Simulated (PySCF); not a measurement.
Bonding in [Ga(CN)4]-

Species: [Ga(CN)4]-, C4GaN4 (charge -1).
Structure used (PBE0-D3(BJ)/def2-SVP), in Å, numbered top down from 1:
```
atom  x, y, z in Å
Ga1    0.0095   -0.0081    0.0012
C2    -0.0001   -0.0084    1.9750
N3    -0.0001   -0.0086    3.1364
C4     1.8744   -0.0126   -0.6432
N5     2.9722   -0.0128   -1.0215
C6    -0.9064    1.6065   -0.6698
N7    -1.4413    2.5568   -1.0694
C8    -0.9170   -1.6175   -0.6682
N9    -1.4586   -2.5647   -1.0662
```

Bond orders from the PBE0/pcSseg-1 (pcSseg-2 on Ga) density (PySCF). Isolated species at its PBE0-D3(BJ)/def2-SVP geometry, gas phase. The calculation is non-relativistic, for gallium too. The pcSseg-1 basis has no diffuse functions, a weakness for an anion.

Question: Give the Mayer order of every bond, beside its length.

Answer: 
```
  bond  length (Å)  Mayer order
Ga1–C2       1.974        0.858
Ga1–C4       1.973        0.859
Ga1–C6       1.974        0.858
Ga1–C8       1.974        0.858
 C2–N3       1.161        2.970
 C4–N5       1.161        2.970
 C6–N7       1.161        2.970
 C8–N9       1.161        2.970
```

Question: Sum the orders of all bonds at each heavy atom with more than one neighbour.

Answer: Ga1 3.433, C2 3.828, C4 3.829, C6 3.828, C8 3.828. Orders between atoms that aren't bonded are not in these sums.

Mayer orders depend on the basis set.

These values come from a run that also computed NMR shieldings. Time: 28 s of wall time (grids of density and orbitals included); peak memory 1.1 GiB. Hardware: Intel Xeon 6975P-C, one thread, on a shared host.
